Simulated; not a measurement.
Basis sets compared for SiEtMe3 (C5H14Si). The state is a singlet with charge 0. Geometry PBE-D4/def2-SVP. The program on 2 threads of AMD EPYC 7R13 on a shared host and a share (18 GiB) of an NVIDIA H100 80GB HBM3; times are rough, and most runs start from earlier orbitals.

```xyz
20

Si   -0.242    0.366   -0.239
C    -0.328   -1.399    0.474
C     0.964   -1.897    1.139
H    -0.624   -2.083   -0.353
H    -1.172   -1.430    1.199
H     0.860   -2.928    1.540
H     1.813   -1.911    0.424
H     1.266   -1.247    1.987
C     1.147    0.465   -1.528
H     2.138    0.263   -1.072
H     1.189    1.473   -1.990
H     0.991   -0.274   -2.341
C     0.107    1.602    1.157
H     0.154    2.640    0.768
H     1.075    1.387    1.656
H    -0.688    1.566    1.930
C    -1.900    0.785   -1.058
H    -2.733    0.729   -0.327
H    -2.127    0.081   -1.886
H    -1.889    1.811   -1.481
```

Binding counts from free atoms (Si triplet, C triplet, H doublet) in the same basis, without a counterpoise term.

```csv
level,functions,energy (Eh),HOMO (eV),LUMO (eV),binding per atom (eV),wall time
HF/STO-3G,48,-480.8640,-9.40,13.48,3.91,9.5 s
HF/6-31G,86,-486.3240,-10.75,5.37,2.90,11 s
PBE-D4/def2-SVP,158,-487.8241,-6.46,0.60,4.03,8 s
PBE0-D4/def2-SVP,158,-487.9031,-7.77,1.41,4.01,9 s
```

Estimate the rows for PBE-D4/def2-TZVP (with forces), PBE0-D4/def2-TZVP.


```json
{"level": "PBE-D4/def2-TZVP (with forces)", "functions": "276", "energy (Eh)": "-488.1464", "HOMO (eV)": "-6.53", "LUMO (eV)": "0.06", "binding per atom (eV)": "4.01", "wall time": "8 s"}
{"level": "PBE0-D4/def2-TZVP", "functions": "276", "energy (Eh)": "-488.2169", "HOMO (eV)": "-7.79", "LUMO (eV)": "0.82", "binding per atom (eV)": "3.98", "wall time": "7.5 s"}
```
